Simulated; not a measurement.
All-electron atom: the magnesium ion Mg2+ in [Ne].

All-electron calculation, Dirac Kohn-Sham, PBE, spin-unpolarised, spherical densities, finite nucleus; Fermi nuclear charge, rms radius 3.057 fm. Program: a radial shooting solver on a logarithmic mesh with Libxc functionals.

Energy parts (eV):
| part | energy |
|---|---|
| total | -5426.908 |
| kinetic | 5435.467 |
| electron-nucleus | -12820.462 |
| Hartree | 2392.239 |
| exchange-correlation | -434.151 |

Orbitals (lengths in bohr, moments of r in powers of bohr; <r^-3> diverges for s and p1/2; r(90%) holds 90 % of the orbital's charge):
| orbital | occ. | eigenvalue (eV) | <r^2> | <r^-3> | r(90%) | <1/r> |
|---|---|---|---|---|---|---|
| 1s1/2 | 2 | -1280.140 | 0.02299 | - | 0.234 | 11.63 |
| 2s1/2 | 2 | -99.9630 | 0.5808 | - | 1.10 | 2.107 |
| 2p1/2 | 2 | -66.8940 | 0.5958 | - | 1.16 | 1.970 |
| 2p3/2 | 4 | -66.6030 | 0.5995 | 25.64 | 1.17 | 1.962 |

The highest occupied level is 2p3/2 at -66.603 eV. The electron density at the nucleus is 1158 e/bohr^3. For comparison, the ionisation energy in NIST's Atomic Spectra Database is 80.144 eV (measured). In exact Kohn-Sham theory the highest level is minus the ionisation energy, but local and semilocal functionals leave it too shallow, through self-interaction and a potential that decays too fast; potentials with the right tail come closer.

Cost: the calculation behind this took 0.04 s on one thread (processor not recorded).
